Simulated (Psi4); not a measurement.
Someone meant to run SCAN/STO-3G run with Psi4 on I3Sb, singlet, geometry from GFN2-xTB (all electrons, no relativity).

Input for Psi4:
```
memory 2 GB

molecule mol {
0 1
Sb    0.01294198    0.00090519    1.01247550
I    -1.86865509   -1.50372426   -0.29957913
I    -0.37382384    2.36628049   -0.32214675
I     1.01062948   -0.38804441    0.39821717
}

set {
  basis sto-3g
  reference rks
  scf_type pk
}

energy('scan')
print_variables()
```

What the program printed (banner, timings and long lists left out):

```
   => Loading Basis Set <=

    Name: STO-3G
    Role: ORBITAL
    Keyword: BASIS

         ---------------------------------------------------------
                                   SCF
               by Justin Turney, Rob Parrish, Andy Simmonett
                          and Daniel G. A. Smith
                              RKS Reference
         ---------------------------------------------------------

  ==> Geometry <==

    Molecular point group: c1
    Full point group: C1

    Geometry (in Angstrom), charge = 0, multiplicity = 1:

       Center              X                  Y                   Z               Mass
    ------------   -----------------  -----------------  -----------------  -----------------
         SB           0.321469001501    -0.119360043165     0.824986140573   120.903812000000
         I           -1.560128068499    -1.623989493165    -0.487068489427   126.904471900000
         I           -0.065296818499     2.246015256835    -0.509636109427   126.904471900000
         I            1.319156501501    -0.508309643165     0.210727810573   126.904471900000

  Running in c1 symmetry.

  Rotational constants: A =      0.02759  B =      0.01455  C =      0.01030 [cm^-1]
  Rotational constants: A =    827.14562  B =    436.11540  C =    308.82687 [MHz]
  Nuclear repulsion = 3498.846902018592118

  Charge       = 0
  Multiplicity = 1
  Electrons    = 210
  Nalpha       = 105
  Nbeta        = 105

  ==> Algorithm <==

  SCF Algorithm Type is PK.
  DIIS enabled.
  MOM disabled.
  Fractional occupation disabled.
  Guess Type is SAD.
  Energy threshold   = 1.00e-06
  Density threshold  = 1.00e-06
  Integral threshold = 1.00e-12

  ==> Primary Basis <==

  Basis Set: STO-3G
    Blend: STO-3G
    Number of shells: 44
    Number of basis functions: 108
    Number of Cartesian functions: 116
    Spherical Harmonics?: true
    Max angular momentum: 2

  ==> DFT Potential <==

   => LibXC <=

    Version 7.1.2
    S. Lehtola, C. Steigemann, M. J. T. Oliveira, and M. A. L. Marques,  SoftwareX 7, 1–5 (2018) (10.1016/j.softx.2017.11.002)

   => Composite Functional: SCAN <=

    SCAN Meta-GGA XC Functional  (10.1103/PhysRevLett.115.036402)
    J. Sun, A. Ruzsinszky, J. P. Perdew  Phys. Rev. Lett. 115, 036402, 2015

    Deriv               =              1
    GGA                 =           TRUE
    Meta                =           TRUE

    Exchange Hybrid     =          FALSE
    MP2 Hybrid          =          FALSE

[...]
   @RKS iter   2: -26809.35426837933846    3.70140e-02   2.46086e-03 ADIIS/DIIS
   @RKS iter   3: -26809.48501142606256   -1.30743e-01   6.97844e-04 ADIIS/DIIS
   @RKS iter   4: -26809.49455086114904   -9.53944e-03   7.25212e-05 DIIS
   @RKS iter   5: -26809.49463205097345   -8.11898e-05   1.19331e-05 DIIS
   @RKS iter   6: -26809.49463559069045   -3.53972e-06   8.03698e-07 DIIS
   @RKS iter   7: -26809.49463560591539   -1.52249e-08   3.52354e-08 DIIS
  Energy and wave function converged.

  ==> Post-Iterations <==

   Electrons on quadrature grid:
      Ntotal   =  209.9999111134 ; deviation = -8.889e-05

    Orbital Energies [Eh]
    ---------------------

    Doubly Occupied:

[...]
    Virtual:

[...]
    Final Occupation by Irrep:
              A
    DOCC [   105 ]
    NA   [   105 ]
    NB   [   105 ]

  @RKS Final Energy: -26809.49463560591539

   => Energetics <=

    Nuclear Repulsion Energy =           3498.8469020185921181
    One-Electron Energy =              -43878.0880983470415231
    Two-Electron Energy =               14269.1350991930667078
    DFT Exchange-Correlation Energy =    -699.3885384705356500
    Empirical Dispersion Energy =           0.0000000000000000
    VV10 Nonlocal Energy =                  0.0000000000000000
    Total Energy =                     -26809.4946356059153914

Computation Completed

Properties will be evaluated at   0.000000,   0.000000,   0.000000 [a0]

Properties computed using the SCF density matrix

 Multipole Moments:

 ------------------------------------------------------------------------------------
     Multipole            Electronic (a.u.)      Nuclear  (a.u.)        Total (a.u.)
 ------------------------------------------------------------------------------------

 L = 1.  Multiply by 2.5417464519 to convert [e a0] to [Debye]
 Dipole X            :          1.3212349            0.3074483            1.6286832
 Dipole Y            :         -0.5121382           -0.1141542           -0.6262925
 Dipole Z            :         -0.3081485            0.7890049            0.4808564
 Magnitude           :                                                    1.8099929

 ------------------------------------------------------------------------------------

  Variable Map:
  ----------------------------------------------------------------------------
[...]
  Array Variable Map:
  ----------------------------------------------------------------------------
[...]
[...]
```

Why isn't this the intended calculation, and what should change?

Atom 4 was placed far too close to atom 1. The run ends without an error, but with the wrong result: -26809.49464 Eh against -26814.63961 Eh for the correct input (5.14 Eh). Signs: nuclear repulsion 3498.85 Eh in place of 2639.08 Eh. Mend: move it back to a bonding distance.
```diff
 0 1
-Sb    0.01294198    0.00090519    1.01247550
-I    -1.86865509   -1.50372426   -0.29957913
-I    -0.37382384    2.36628049   -0.32214675
-I     1.01062948   -0.38804441    0.39821717
+Sb    0.012942    0.000905    1.012476
+I    -1.868655   -1.503724   -0.299579
+I    -0.373824    2.366280   -0.322147
+I     2.230025   -0.863427   -0.352543
 }
```
